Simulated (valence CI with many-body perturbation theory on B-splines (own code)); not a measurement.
## From CI to CI+MBPT in Mc LXXXIV

Calculated by configuration interaction combined with many-body perturbation theory (CI+MBPT): four valence electrons over a frozen Dirac-Fock core [Ar] 3d10, a basis of 11 s, 11 p, 9 d, 7 f, 5 g, 2 h, 1 i functions for each j, with the one-electron correlation potential Σ1 (screened to all orders), the two-electron term Σ2, the three-electron term Σ3, Breit, model QED; selected single and double excitations, second order for the rest (own B-spline code, finite nucleus).

No measured spectrum was set against this ion. As an estimate, large intervals hold to a few tenths of a per cent, small ones and those within an open d or f shell to about a per cent. The start configuration was taken from a lighter ion of the sequence.

Each rung adds one term. CI alone is the Dirac-Coulomb CI over the frozen core; QED comes last and gives the full result, which names the levels. Energies are above (4s^2 4p1/2^2) J=0 on the same rung, in × 10³ cm⁻¹.

Levels are named by their leading jj configuration (3d3/2^4 stands for four electrons in 3d with j = 3/2), which in mixed levels can hold well under half, so a name can repeat and another be missing.

| Level | CI alone |
| --- | --- |
| (4s^2 4p1/2 4p3/2) J=1 | 9074.2 |
| (4s^2 4p1/2 4p3/2) J=2 | 9132.5 |
| (4s 4p1/2^2 4p3/2) J=2 | 10827 |
| (4s 4p1/2^2 4p3/2) J=1 | 11034 |
| (4s^2 4p1/2 4d3/2) J=2 | 11576 |
| (4s^2 4p1/2 4d3/2) J=1 | 11880 |
| (4s^2 4p1/2 4d5/2) J=2 | 13317 |
| (4s^2 4p1/2 4d5/2) J=3 | 13341 |
| (4s 4p1/2^2 4d3/2) J=1 | 13344 |
| (4s 4p1/2^2 4d3/2) J=2 | 13412 |
| (4s 4p1/2^2 4d5/2) J=3 | 15052 |
| (4s 4p1/2^2 4d5/2) J=2 | 15171 |
| (4s^2 4p1/2 4f5/2) J=3 | 15912 |
| (4s^2 4p1/2 4f5/2) J=2 | 16016 |
| (4s^2 4p1/2 4f7/2) J=3 | 16493 |
| (4s^2 4p1/2 4f7/2) J=4 | 16504 |

Task: What do these energies become with core correlation, Breit and QED?

Result: (4s^2 4p1/2 4p3/2) J=1 8989.0 (-85.20); (4s^2 4p1/2 4p3/2) J=2 9044.5 (-87.97); (4s 4p1/2^2 4p3/2) J=2 10744 (-83.24); (4s 4p1/2^2 4p3/2) J=1 10945 (-89.10); (4s^2 4p1/2 4d3/2) J=2 11463 (-113.50); (4s^2 4p1/2 4d3/2) J=1 11756 (-123.64); (4s^2 4p1/2 4d5/2) J=2 13182 (-134.76); (4s^2 4p1/2 4d5/2) J=3 13204 (-136.92); (4s 4p1/2^2 4d3/2) J=1 13237 (-106.91); (4s 4p1/2^2 4d3/2) J=2 13302 (-109.80); (4s 4p1/2^2 4d5/2) J=3 14919 (-132.40); (4s 4p1/2^2 4d5/2) J=2 15039 (-131.87); (4s^2 4p1/2 4f5/2) J=3 15758 (-153.72); (4s^2 4p1/2 4f5/2) J=2 15865 (-150.95); (4s^2 4p1/2 4f7/2) J=3 16331 (-162.11); (4s^2 4p1/2 4f7/2) J=4 16339 (-165.29).

Task: How does the ionisation energy move along the ladder, and which term matters most?

Result: CI alone 8323.7, + Σ1 8326.6, + Σ2 8327.8, + Σ3 8327.6, + Breit 8307.3, + QED 8305.2 eV. The largest step is Breit, -20.3 eV.

Cost: the run behind this took 6 min (wall time) on one thread of Intel Xeon Platinum 8488C (Sapphire Rapids). The host was shared, so the time is rough.
